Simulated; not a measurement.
The multiplicity was assumed; other spin states weren't computed.

Calculation: frozen-core CCSD(T)/def2-SVP // B3LYP-D3(BJ)/def2-SVP.

Input:
```yaml
crystal:
  periodic: [false, false, false]
  atoms:
    - { symbol: P, position_ang: [1.069495, 1.063872, 1.058072] }
    - { symbol: P, position_ang: [1.058142, -1.065745, -1.067596] }
    - { symbol: P, position_ang: [-1.06763, 1.063787, -1.06008] }
    - { symbol: P, position_ang: [-1.060009, -1.061909, 1.069525] }
    - { symbol: O, position_ang: [1.804105, -0.001591, -0.008061] }
    - { symbol: O, position_ang: [0.001583, 1.804115, -0.00169] }
    - { symbol: O, position_ang: [0.008043, 0.001663, 1.80408] }
    - { symbol: O, position_ang: [-1.804103, 0.001591, 0.008019] }
    - { symbol: O, position_ang: [-0.001583, -1.80412, 0.001652] }
    - { symbol: O, position_ang: [-0.008043, -0.001664, -1.80412] }
basis:
  gaussian: { orbitals: def2-SVP }
correlation:
  method: ccsd_t
```

Output:

```
Functional definition: HF
1388 factors; integrals over basis functions are off by at most 7.4e-4 eV
mean field evaluation 1: about -49287.2587 eV, gradient 6.2e1 eV
mean field evaluation 2: about -49287.7129 eV, gradient 6.2e1 eV
mean field evaluation 4: about -49295.1856 eV, gradient 4.4e0 eV
mean field evaluation 8: about -49295.3034 eV, gradient 2.3e-1 eV
mean field evaluation 16: about -49287.2587 eV, gradient 6.2e1 eV
mean field -49295.30384872 eV, -1811.5690028836 hartree, gradient 2.2e-6 eV, S^2 0.000000; 0 other end points of the search recorded, 0 dependent functions left out
26 core orbitals not correlated
reference -49295.30384872 eV, -1811.5690028836 hartree; 28, 28 occupied and 102, 102 virtual orbitals, 1388 factors
second order -40.61267435 eV of doubles, -0.00000000 eV of singles
cycle   1  -40.14144622 eV  change    4.7e-1 eV  update   1.7e-1
cycle   2  -41.35680194 eV  change    -1.2e0 eV  update   5.1e-2
cycle   3  -41.62909515 eV  change   -2.7e-1 eV  update   2.6e-2
cycle   4  -41.60183933 eV  change    2.7e-2 eV  update   5.1e-3
cycle   5  -41.60028825 eV  change    1.6e-3 eV  update   2.4e-3
cycle   6  -41.60209877 eV  change   -1.8e-3 eV  update   6.7e-4
cycle   7  -41.60161737 eV  change    4.8e-4 eV  update   2.5e-4
cycle   8  -41.60136942 eV  change    2.5e-4 eV  update   6.5e-5
cycle   9  -41.60136270 eV  change    6.7e-6 eV  update   2.5e-5
perturbative correction -1.34276986 eV, -0.0493458824 hartree
Total energy: -49338.24798129 eV, -1813.1471706466 hartree
```

Cost: roughly 19 core-seconds.
